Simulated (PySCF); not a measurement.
# What settings do to a single point of [Ra(H2O)]2+

The sound run of [Ra(H2O)]2+ (singlet) uses PySCF 2.14.0, RKS BP86, Ra CRENBL with ECP78, O def2-SVP, H def2-SVP; non-relativistic Hamiltonian with scalar-relativistic core potentials where named; density fitting; no spin-orbit coupling, grid (50, 194), threshold 1e-8 Eh and 55 cycles, at the relaxed geometry:

```xyz
4

Ra    0.0000    0.0000   -0.1132
O     0.0000    0.0000    2.5653
H     0.7691    0.0000    3.1815
H    -0.7691    0.0000    3.1815
```

There Ra1 has a Mulliken charge of 1.82 e and the dipole about the centre of mass is 2.53 D. Each run below changes one thing and starts from free metal ions and neutral atoms unless it says otherwise; with 55 cycles, smearing, a level shift and second-order steps follow where DIIS fails, and their cycles count. Energy shifts count from the sound run.

```
                                                       change    outcome  cycles  energy shift (eV)  largest force component (eV/Å)  charge on Ra1 (e)  dipole about the centre of mass (D)
start from a density of up to 30 smeared cycles (not counted)  converged       6             0.0000                            0.00               1.82                                 2.53
                                               grid (99, 590)  converged       8            -0.0016                            0.00               1.82                                 2.53
             charge changed by +5, spin kept, limit 85 cycles    refused       –                  –                               –                  –                                    –
                                              threshold 1e-05  converged       6             0.0000                            0.00               1.82                                 2.53
                       H4 put 1.1 Å from Ra1, limit 57 cycles  converged      11              21.18                           55.47               2.48                                 2.81
```

Q: How does the run with this change end: all coordinates × 0.94?

A: outcome converged, cycles 8, energy shift (eV) 0.27, largest force component (eV/Å) 2.98, charge on Ra1 (e) 1.81, dipole about the centre of mass (D) 2.67.

Unsound on purpose, so not properties of the compound: H4 put 1.1 Å from Ra1, limit 57 cycles.

Forces carry noise of the integration grid, about 0.01 to 0.03 eV/Å.

Cost: 7 of the runs behind this (PySCF; inputs of 4 atoms) needed 1.1 to 7 s of wall time each (median 1.4 s), on 2 threads of Intel Xeon Platinum 8375C (Ice Lake). The hosts were shared with other jobs, which can slow a run.
